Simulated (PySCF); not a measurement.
Species: SnMe(NCO)3, C4H3N3O3Sn.
Bonds: Sn1–C2, Sn1–N6, Sn1–N9, Sn1–N12, N6–C7, C7–O8, N9–C10, C10–O11, N12–C13, C13–O14. Hydrogens: H3, H4, H5 on C2.

Computed by this run: PySCF 2.14.0, PBE0-D3(BJ)/def2-SVP geometry optimisation, gas phase, def2 core potentials past Kr; density fitting, grid level 1; the optimiser is geomeTRIC in internal coordinates, started from a GFN2-xTB structure with every atom displaced at random (about 0.03 Å).

Step 2: E = -20613.8166 eV
```
atom  x, y, z in Å  |  force x, y, z in eV/Å
Sn1     0.0390   -0.0155    0.3526   -0.060   0.143  -0.031
C2      0.0112   -0.0411    2.4549    0.187  -0.179  -0.055
H3     -1.0314   -0.0398    2.7897   -0.061   0.024   0.046
H4      0.5380    0.8489    2.8142   -0.016   0.107   0.052
H5      0.5280   -0.9412    2.8161   -0.060   0.014  -0.019
N6      1.8845    0.1160   -0.4124   -0.087  -0.037   0.144
C7      2.7638    0.0356   -1.2270    0.037   0.003  -0.094
O8      3.6475   -0.0242   -1.9871    0.029  -0.003  -0.023
N9     -0.9478    1.5990   -0.3267   -0.013  -0.016  -0.009
C10    -1.4571    2.2446   -1.2074   -0.023   0.033  -0.064
O11    -1.9669    2.9113   -2.0202    0.045  -0.062   0.067
N12    -0.8412   -1.6271   -0.4509    0.112   0.103   0.178
C13    -1.3453   -2.2360   -1.3567   -0.008  -0.060  -0.056
O14    -1.8417   -2.8744   -2.1961   -0.082  -0.069  -0.136
```

Step 3: E = -20613.8204 eV
```
atom  x, y, z in Å  |  force x, y, z in eV/Å
Sn1     0.0328   -0.0027    0.3618   -0.052   0.037   0.026
C2      0.0205   -0.0446    2.4657    0.043   0.010  -0.007
H3     -1.0223   -0.0436    2.8085    0.009   0.005   0.007
H4      0.5410    0.8499    2.8342   -0.027  -0.019  -0.002
H5      0.5335   -0.9479    2.8194   -0.006  -0.010  -0.015
N6      1.8754    0.1180   -0.4042    0.086  -0.018   0.029
C7      2.7476    0.0300   -1.2276   -0.025   0.002  -0.039
O8      3.6241   -0.0387   -1.9958   -0.005   0.006   0.011
N9     -0.9543    1.6024   -0.3273   -0.033   0.027   0.019
C10    -1.4587    2.2364   -1.2188    0.006  -0.008  -0.046
O11    -1.9624    2.8897   -2.0449    0.002  -0.008   0.017
N12    -0.8354   -1.6190   -0.4478   -0.017  -0.086  -0.021
C13    -1.3331   -2.2242   -1.3632   -0.038   0.013  -0.066
O14    -1.8281   -2.8495   -2.2167    0.057   0.050   0.088
```

Step 4: E = -20613.8215 eV
```
atom  x, y, z in Å  |  force x, y, z in eV/Å
Sn1     0.0282    0.0066    0.3707   -0.031   0.027  -0.043
C2      0.0267   -0.0481    2.4728   -0.035   0.048   0.022
H3     -1.0146   -0.0486    2.8222    0.020  -0.008  -0.006
H4      0.5442    0.8452    2.8477    0.003  -0.029  -0.006
H5      0.5387   -0.9554    2.8161    0.016  -0.012  -0.009
N6      1.8731    0.1196   -0.3956    0.078  -0.009   0.026
C7      2.7379    0.0264   -1.2266   -0.038   0.007  -0.023
O8      3.6083   -0.0473   -2.0013   -0.005   0.006   0.010
N9     -0.9619    1.6076   -0.3283   -0.008   0.001   0.054
C10    -1.4614    2.2297   -1.2312    0.024  -0.034  -0.023
O11    -1.9605    2.8709   -2.0686   -0.018   0.018  -0.013
N12    -0.8335   -1.6125   -0.4427   -0.007  -0.066   0.014
C13    -1.3268   -2.2102   -1.3651   -0.059   0.001  -0.102
O14    -1.8178   -2.8277   -2.2268    0.062   0.051   0.100
```

Step 5: E = -20613.8223 eV
```
atom  x, y, z in Å  |  force x, y, z in eV/Å
Sn1     0.0209    0.0219    0.3861    0.030  -0.040  -0.079
C2      0.0357   -0.0534    2.4865   -0.099   0.058   0.034
H3     -1.0016   -0.0587    2.8475    0.015  -0.020  -0.015
H4      0.5531    0.8344    2.8728    0.039  -0.026  -0.011
H5      0.5485   -0.9681    2.8082    0.032  -0.004   0.002
N6      1.8706    0.1248   -0.3770    0.038   0.002   0.042
C7      2.7193    0.0259   -1.2242   -0.024   0.017  -0.022
O8      3.5771   -0.0527   -2.0123   -0.005   0.004   0.004
N9     -0.9721    1.6119   -0.3282   -0.015   0.037   0.057
C10    -1.4599    2.2077   -1.2554    0.020  -0.034  -0.013
O11    -1.9496    2.8244   -2.1160   -0.021   0.020  -0.021
N12    -0.8334   -1.6006   -0.4320    0.002  -0.038   0.050
C13    -1.3216   -2.1795   -1.3690   -0.031   0.014  -0.061
O14    -1.8063   -2.7818   -2.2438    0.018   0.011   0.033
```

Problem. Estimate the geometry and energy of step 6. (The exact step hangs on the optimiser's Hessian estimate; all steps are aligned on step 5, rigid shifts and turns removed.)

Solution. E = -20613.8224 eV, largest force 0.135 eV/Å
```
atom  x, y, z in Å  |  force x, y, z in eV/Å
Sn1     0.0162    0.0327    0.4018    0.041  -0.047  -0.120
C2      0.0432   -0.0595    2.5013   -0.106   0.043   0.028
H3     -0.9901   -0.0711    2.8727    0.007  -0.019  -0.017
H4      0.5655    0.8207    2.8968    0.047  -0.015  -0.014
H5      0.5583   -0.9805    2.8014    0.030   0.004   0.011
N6      1.8725    0.1315   -0.3539   -0.010   0.004   0.058
C7      2.7016    0.0325   -1.2206   -0.003   0.025  -0.030
O8      3.5437   -0.0453   -2.0254   -0.008   0.002   0.004
N9     -0.9813    1.6160   -0.3278    0.012   0.020   0.073
C10    -1.4535    2.1800   -1.2833    0.011  -0.033  -0.003
O11    -1.9313    2.7673   -2.1706   -0.018   0.017  -0.021
N12    -0.8355   -1.5931   -0.4182    0.010  -0.011   0.056
C13    -1.3231   -2.1465   -1.3714    0.018   0.042   0.027
O14    -1.8056   -2.7286   -2.2596   -0.031  -0.031  -0.050
```

The energy changes by -0.0001 eV. The first-order estimate −F·Δx gives -0.0027 eV and the mean of the old and new forces, exact on a quadratic surface, -0.0018 eV. The step makes an angle of 85° with the force vector and moves no atom by more than 0.081 Å.

The cost below is that of the whole optimisation. On an Arm Neoverse V1 with one thread, no GPU (shared host), this took 7.2 min of wall time and 0.78 GiB of memory at its peak.
